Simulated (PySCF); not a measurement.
# Frontier orbitals and the lowest excitations

Species: CH9FOSi3.
Z-matrix (Å and degrees, PBE0-D3(BJ)/def2-SVP geometry), rows numbered from 1:
```
F 
C   1  1.3883
Si  2  1.8946  1  107.68
O   3  1.6560  2  107.49  1   -54.20
Si  4  1.6724  3  138.10  2    52.13
Si  5  2.3494  4  110.95  3    41.45
H   2  1.1045  1  109.09  3   122.80
H   2  1.1047  1  108.61  3  -120.35
H   3  1.4899  2  110.18  1  -173.52
H   3  1.4939  2  109.15  1    65.14
H   5  1.4949  4  109.94  3   -81.16
H   5  1.4933  4  107.30  3   161.46
H   6  1.4933  5  110.87  4   -59.88
H   6  1.4970  5  109.26  4   179.61
H   6  1.4966  5  110.02  4    60.57
```

Computed with PySCF 2.14.0, density-fitted response routines, TDDFT wB97X-D/def2-SVPD, vertical, gas phase, core orbitals frozen in the response.

Kohn–Sham orbitals with the atoms that hold most of them (Löwdin shares over 4%, at most four atoms; ? is withheld):

```
orbital  ε (eV)                               atoms
 HOMO-3  -11.41    Si3 28%, H10 18%, H9 18%, O4 16%
 HOMO-2  -11.15  Si5 18%, Si6 13%, H12 11%, H11 11%
 HOMO-1  -10.31                                   ?
   HOMO   -9.68                                   ?
   LUMO       ?   Si5 23%, Si6 16%, Si3 14%, O4 11%
 LUMO+1    2.03    Si3 22%, Si6 16%, Si5 13%, C2 8%
 LUMO+2    2.13   Si6 34%, H15 11%, Si5 11%, Si3 8%
```

(1) Give the leading atoms of the HOMO-1.

(2) Which atoms hold the HOMO, and with what shares?

(3) What is the LUMO energy, and the HOMO–LUMO gap?

Results:

(1) O4 (bonded to 2 Si) 22%; C2 (bonded to F, Si and 2 H) 21%; Si3 (bonded to C, O and 2 H) 13%; F1 (bonded to C) 13%.

(2) Si6 (bonded to Si and 3 H) 29%; Si5 (bonded to O, Si and 2 H) 26%; O4 (bonded to 2 Si) 18%; H11 (bonded to Si) 6%. By element: silicon 55% or more, oxygen 18%, hydrogen 6% or more.

(3) ε(LUMO) = 1.27 eV; the gap is 10.95 eV (0.4023 hartree).

Problem. How does S1 compare with the orbital gap of 10.95 eV?

Solution. S1 is at 6.39 eV (f = 0.013), 4.56 eV below the gap, made of HOMO→LUMO (92%). Without the coupling terms of the response equations the lowest excitation would equal the gap.

Problem. Give energy, strength and leading configuration of S1 and S2, and follow the Löwdin shares of the leading atoms from the occupied to the empty orbital.

Solution. 
- S1 (6.39 eV, f 0.013), HOMO→LUMO (92%): Si6 29% → 16%, Si5 26% → 23%
- S2 (7.06 eV, f 0.0037), HOMO-1→LUMO (87%): O4 22% → 11%, C2 21% → at most 11%, Si5 at most 14% → 23%, Si6 at most 14% → 16%

Löwdin shares depend on the basis, the more so with diffuse functions.

The run took 2.0 min of wall time (grids of density and orbitals included) on one thread of an Arm Neoverse V1, no GPU, shared host, and the process peaked at 1.1 GiB of memory.

One conformer stands for the species.
